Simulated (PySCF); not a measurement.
# [Y(Cp)]2+ at several levels of theory

Computed with PySCF 2.14.0 (density fitting, no spin-orbit coupling) at the geometry relaxed with PBE0:

```xyz
11
[Y(Cp)]2+ (singlet)
Y     0.0000    0.0000   -0.8834
C     1.2102    0.0000    1.2759
C     0.3740    1.1510    1.2759
C    -0.9791    0.7113    1.2759
C    -0.9791   -0.7113    1.2759
C     0.3740   -1.1510    1.2759
H     2.3052    0.0000    1.3136
H     0.7123    2.1924    1.3136
H    -1.8649    1.3550    1.3136
H    -1.8649   -1.3549    1.3136
H     0.7123   -2.1924    1.3136
```

| level | basis | state | HOMO (eV) | gap (eV) | charge on Y1 (e) | dipole about the centre of mass (D) | largest force component (eV/Å) |
| --- | --- | --- | --- | --- | --- | --- | --- |
| PBE0 | Y def2-SVP with ECP28, C def2-SVP, H def2-SVP | singlet | -17.25 | 4.86 | 1.49 | 5.46 | 0.00 |
| PBE0 | Y def2-TZVP with ECP28, C def2-TZVP, H def2-TZVP | singlet | -17.13 | 4.85 | 1.49 | 5.17 | 0.35 |

Charges are Mulliken's, which hang on the basis. The relaxation used the grid (50, 194), these runs (75, 302) or, all-electron (x2c bases, spin-free X2C Hamiltonian), (99, 590).

A further run in the first row's basis gives HOMO (eV) -18.36, gap (eV) 7.01, charge on Y1 (e) 1.47, dipole about the centre of mass (D) 5.69, largest force component (eV/Å) 0.19. Which level was it?
A. BLYP
B. CAM-B3LYP

B. The others give HOMO -16.07 eV (BLYP).

In the first row's basis the gap widens with exact exchange: 2.7 eV for BLYP (none); 4.9 eV for PBE0 (a fixed share); 7.0 eV for CAM-B3LYP (rising or full at long range).

Timing: 4 timed runs behind this (inputs of 11 atoms) needed 7.9 to 25 s of wall time each, on 2 threads of Arm Neoverse V1. The hosts were shared with other jobs, which can slow a run.
